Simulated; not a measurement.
`[OH][SnH]([Cl])[CH2]F` + NH₃ → `[NH2][SnH]([OH])[Cl]` + fluoromethane  (ligand exchange at the Sn–C bond)

Isolated molecules relaxed with PBE0-D4/def2-TZVP; ΔE leaves out vibrations. CCSD(T)/CBS is the MP2 limit (def2-TZVPP, def2-QZVPP) plus CCSD(T) − MP2 in def2-TZVPP, frozen cores. This one scheme is used for every species. Functionals use def2-TZVPP. B3LYP here is the variant with VWN-RPA as its local correlation; programs differ in this. HSE06 is defined as in plane-wave codes. Elements past krypton have def2 core potentials. For Sn outer-core shells are correlated without core-valence functions, which leaves a few kJ/mol of doubt a bond. Each species was taken in one conformer, which may not be the lowest.

`[OH][SnH]([Cl])[CH2]F`:

```xyz
9

O     0.463   -1.889   -0.614
Sn    0.752   -0.048   -0.020
Cl    1.520    1.118   -1.892
C    -1.222    0.650    0.488
F    -1.253    1.085    1.798
H     1.193   -2.260   -1.116
H     1.976    0.045    1.160
H    -1.926   -0.177    0.367
H    -1.503    1.475   -0.170
```

NH₃:

Z-matrix (Å, degrees):
```
N
H 1 1.013
H 1 1.013 2 107.1
H 1 1.013 2 107.1 3 -114.5
```

`[NH2][SnH]([OH])[Cl]`:

Z-matrix (Å, degrees):
```
Sn
O 1 1.948
Cl 1 2.344 2 104.2
N 1 1.996 2 103.9 3 -119.6
H 1 1.696 2 114.1 3 117.3
H 2 0.961 1 112.2 3 -16.3
H 4 1.011 1 114.9 2 175.0
H 4 1.012 1 113.1 2 49.4
```

`CF`:

Cartesian coordinates in Å:
```
C 0.002 -0.038 0.047
F -0.041 0.830 -1.020
H -0.764 -0.806 -0.086
H -0.186 0.518 0.969
H 0.989 -0.504 0.090
```

```csv
level,ΔE (kcal/mol),difference from CCSD(T)/CBS
LDA (SPW92),-6.7,2.3
PBE-D4,-6.9,2.1
revPBE-D4,-7.1,1.9
BLYP-D4,-7.5,1.5
r2SCAN-D4,-8.4,0.6
B97M-V,-8.9,0.1
PBE0-D4,-7.8,1.2
B3LYP-D4,-8.2,0.8
r2SCAN0-D4,-8.8,0.2
HSE06-D4,-7.8,1.2
BHLYP-D4,-9.4,-0.4
ωB97X-V,-8.8,0.2
ωB97M-V,-8.2,0.8
B2PLYP,-9.2,-0.2
PBE-QIDH,-9.3,-0.3
PBE,-7.0,2.0
revPBE,-7.0,2.0
BLYP,-7.7,1.3
r2SCAN,-8.4,0.6
PBE0,-8.0,1.0
B3LYP,-8.4,0.6
r2SCANh,-8.6,0.4
HSE06,-8.0,1.0
BHLYP,-9.7,-0.7
CAM-B3LYP,-9.0,0.0
RPA@PBE/def2-TZVPP,-9.0,0.0
HF/def2-SVP,-10.3,-1.3
MP2/def2-SVP,-10.5,-1.5
CCSD/def2-SVP,-9.7,-0.7
CCSD(T)/def2-SVP,-9.6,-0.6
HF/def2-TZVPP,-11.7,-2.7
MP2/def2-TZVPP,-9.7,-0.7
SCS-MP2/def2-TZVPP,-10.1,-1.1
CCSD/def2-TZVPP,-9.3,-0.3
CCSD(T)/def2-TZVPP,-9.1,-0.1
MP2/def2-QZVPP,-9.7,-0.7
SCS-MP2/def2-QZVPP,-10.1,-1.1
HF/CBS(def2),-11.9,-2.9
MP2/CBS(def2),-9.6,-0.6
CCSD/CBS(def2),-9.2,-0.2
CCSD(T)/CBS,-9.0,0
```

Largest T1 diagnostic among the species: 0.013.

From BLYP to BHLYP (50 % exact exchange), in def2-TZVPP and without D4, ΔE moves by −2.0 kcal/mol. Leaving LDA and LC-ωPBE aside and taking each functional with its dispersion term where it has one, the values spread over 2.5 kcal/mol, from BHLYP-D4 to PBE-D4. In def2-TZVPP, CCSD(T) changes the Hartree–Fock value by +2.6 kcal/mol (the triples alone add +0.2 kcal/mol) and MP2 changes it by +2.0 kcal/mol.

CCSD(T)/CBS has its own doubt, a few kJ/mol and more with outer-core shells, so smaller differences from it don't rank the levels.

Wall times of runs on species here (4 to 9 atoms): HSE06-D4/def2-TZVPP single point, 0.65 s on 2 threads; PBE0-D4/def2-TZVPP single point (4 runs), 0.46 to 3.1 s each on 2 to 4 threads; B3LYP-D4/def2-TZVPP single point (4 runs), 0.8 to 5 s each on 2 to 4 threads; wB97X-V/def2-TZVPP single point (4 runs), 1.8 to 8 s each on 2 to 4 threads; CCSD(T)/def2-QZVPP single point (2 runs), 10 to 16 s each on 2 threads; PBE0-D4/def2-TZVP vibrational analysis (4 runs), 7.5 s to 2.4 min each on 2 to 4 threads. They ran on AMD EPYC 7R13 or Arm Neoverse V2 (where recorded). Some hosts were shared, so the times are rough. The program was a development build.
